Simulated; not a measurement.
`C[CH]([SiH3])[InH2]` + ethanol → `CC[O][InH2]` + `CC[SiH3]` at 400 K and 1 bar (ligand exchange at the In–C bond).

Gas-phase electronic energies from the program, PBE0-D4/def2-TZVP geometries. CBS: MP2 limit from def2 TZ/QZ plus the TZ coupled-cluster correction, frozen cores. def2 core potentials past Kr. For In outer-core shells are correlated without core-valence functions, which leaves a few kJ/mol of doubt a bond. One conformer a species, not always the lowest.

```json
{"species": "`C[CH]([SiH3])[InH2]`", "CCSD(T)/CBS energy (Eh)": "-560.37779", "H − E (kJ/mol)": "277.0", "S (J/(mol·K))": "422.7"}
{"species": "`CCO`", "CCSD(T)/CBS energy (Eh)": "-154.88256", "H − E (kJ/mol)": "231.6", "S (J/(mol·K))": "290.7"}
{"species": "`CC[O][InH2]`", "CCSD(T)/CBS energy (Eh)": "-345.28422", "H − E (kJ/mol)": "245.7", "S (J/(mol·K))": "384.5"}
{"species": "`CC[SiH3]`", "CCSD(T)/CBS energy (Eh)": "-369.99568", "H − E (kJ/mol)": "262.4", "S (J/(mol·K))": "326.3"}
```

H − E and S are ideal-gas, rigid-rotor, harmonic terms from PBE0-D4/def2-TZVP, for one conformer and one mirror image of each species. 1 Eh = 2625.50 kJ/mol, R = 8.31446 J/(mol·K).

By hand: ΔE, ΔH, ΔS and ΔG.

ΔE = (-345.28422) + (-369.99568) − (-560.37779) − (-154.88256) = -0.01955 Eh = -51.3 kJ/mol. Δ(H − E) = 245.7 + 262.4 − 277.0 − 231.6 = -0.5, so ΔH = -51.8 kJ/mol. ΔS = 384.5 + 326.3 − 422.7 − 290.7 = -2.6 J/(mol·K). ΔG = -51.8 − 400 × (-2.6)/1000 = -50.8 kJ/mol.

By hand: the equilibrium constant, and the temperature at which ΔG would vanish if ΔH and ΔS stayed fixed.

log₁₀ K = −ΔG/(RT ln 10) = 6.6. ΔG = 0 at ΔH/ΔS = 19923 K, far beyond where these terms or the molecules hold.

The number of gas molecules stays the same, so ΔS is small and ΔH decides. A doubt of 5 kJ/mol in ΔE shifts log₁₀ K by 0.7 here. Other conformers and mirror images would add mixing entropy, several J/(mol·K) or more a flexible species. Modes under 60 cm⁻¹, often nearly free rotors, make the harmonic entropy too high. These are equilibria of isolated gas molecules and say nothing of rates. Largest T1 diagnostic: 0.016 (customary marks: 0.02 for closed shells, 0.045 for open ones).

Wall-clock times of runs on species here (9 to 13 atoms): PBE0-D4/def2-TZVP relaxation (4 runs), 14 to 91 s each; PBE0-D4/def2-TZVP vibrational analysis (4 runs), 63 s to 5.3 min each. They ran on 2 to 4 threads of Arm Neoverse V1 (where recorded). Some hosts were shared, so the times are rough. The program was a development build.
